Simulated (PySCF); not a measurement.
## Cost of excited-state runs on SMILES C=Cc1ccc([C@@H]2C[C@H]2C)cc1, C₁₂H₁₄

Geometry (Å), atoms numbered from 1 in this order:
```xyz
26

C     4.8536   -0.5871   -0.0307
C     3.9007    0.2746    0.3057
C     2.4672    0.1169    0.1032
C     1.6072    1.1366    0.5152
C     0.2419    1.0384    0.3449
C    -0.3243   -0.0879   -0.2470
C    -1.7781   -0.2298   -0.4557
C    -2.6391    0.9620   -0.8008
C    -2.7796    0.3125    0.5361
C    -4.0119   -0.4914    0.8618
C     0.5316   -1.1088   -0.6559
C     1.8965   -1.0115   -0.4868
H     4.6482   -1.5299   -0.5082
H     5.8914   -0.3761    0.1626
H     4.1845    1.2058    0.7824
H     2.0220    2.0223    0.9770
H    -0.3881    1.8508    0.6769
H    -2.0528   -1.1630   -0.9344
H    -2.1615    1.9276   -0.8683
H    -3.4261    0.8156   -1.5255
H    -2.3709    0.8435    1.3876
H    -4.7981    0.1569    1.2461
H    -3.7889   -1.2429    1.6175
H    -4.3873   -0.9958   -0.0256
H     0.1149   -1.9943   -1.1161
H     2.5263   -1.8225   -0.8187
```

PySCF with density fitting, on 1 thread of an Intel Xeon Platinum 8488C, shared host. Command: `OMP_NUM_THREADS=1 python excited_run.py task.json out`

**Question.** How long does this run take, and how much memory?
- excited states, BHandHLYP/def2-SVP; Tamm-Dancoff; spin-orbit couplings; 8 states; 4 triplets; quadratic response for 4 states

**Answer.** 
```csv
run,level,basis functions,wall time,peak memory (GiB)
excited states,BHandHLYP/def2-SVP,238,2.3 min,0.97
```
Times from a shared host are rough.
